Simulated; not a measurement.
Reactions of `BC[SiH2]N=C=C`.

Gas-phase electronic energies from the program, PBE0-D4/def2-TZVP geometries. CCSD(T)/CBS is the MP2 limit (def2-TZVPP, def2-QZVPP) plus CCSD(T) − MP2 in def2-TZVPP, frozen cores. This one scheme is used for every species. Functionals use def2-TZVPP. Each species was taken in one conformer, which may not be the lowest. Close contacts that the SMILES don't draw, and that count in the energies: O···B 1.68 Å in `BCO`.

| reaction | CCSD(T)/CBS(def2) (kcal/mol) |
| --- | --- |
| `BC[SiH2]N=C=C` + `CCF` → `BC[SiH2]CF` + `C=C=NC` | 29.6 |
| `BC[SiH2]N=C=C` + `[SiH3]SCS` → `BC[SiH2]S[SiH3]` + `C=C=NCS` | 2.3 |
| `BC[SiH2]N=C=C` + `BCO` → `BC[SiH2]O` + `BCN=C=C` | -14.0 |
| `BC[SiH2]N=C=C` + `CCC` → `BC[SiH2]CC` + `C=C=NC` | ? |
| `BC[SiH2]N=C=C` + `C#C` → `BC[SiH3]` + `C#CN=C=C` | 32.3 |

**Question.** Fill in the missing values. (Best estimate.)

**Answer.** Computed: `BC[SiH2]N=C=C` + `CCC` → `BC[SiH2]CC` + `C=C=NC`: +22.8 kcal/mol.

Largest T1 diagnostic: 0.015, for `C#CN=C=C`.

Wall-clock times of runs on species here: CCSD(T)/def2-TZVPP single point (15 runs), 1.1 s to 21 min each. They ran on 2 to 4 threads of various AMD EPYC, Arm Neoverse and Intel Xeon processors (where recorded). Some shared hosts; development build.
